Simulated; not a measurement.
Charge is removed step by step from the 6d down level of neutral hassium, starting from [Rn] 5f14 6d(up 5, down 1) 7s2. All-electron calculation, scalar-relativistic Kohn-Sham, r2SCAN, spin-polarised, spherical densities, finite nucleus; meta-GGA in the generalised Kohn-Sham scheme; Fermi nuclear charge, rms radius 5.97 fm (estimated from 0.836 A^(1/3) + 0.57 fm). Program: a radial shooting solver on a logarithmic mesh with Libxc functionals.

removed (e)  E - E(0) (eV)  eigenvalue (eV)  E minus straight line (eV)
0                    0.000           -3.533                       0.000
0.25                 1.123           -5.461                      -0.759
0.5                  2.739           -7.473                      -1.026
0.75                 4.867           -9.565                      -0.780
1                    7.530          -11.753                       0.000

Removing the whole electron costs 7.530 eV by Delta-SCF, against 3.533 eV from minus the eigenvalue at the starting occupation. Slater's transition state (half an electron removed) gives 7.473 eV. Integrating minus the eigenvalue over the occupation (Janak's theorem) gives 7.528 eV. In this scalar-relativistic scheme the density is built from large components alone, so the theorem holds only approximately. The mean slope of the eigenvalue, de/dn, is 8.22 eV per electron. Ionisation energy of Hs in the NIST Atomic Spectra Database: 7.6 eV (semi-empirical).

Beside tabulated values, note that scalar-relativistic runs lack spin-orbit coupling.

Timing: 5 timed runs behind this took 0.38 to 0.44 s of wall time each (median 0.4 s), on one thread (processor not recorded).
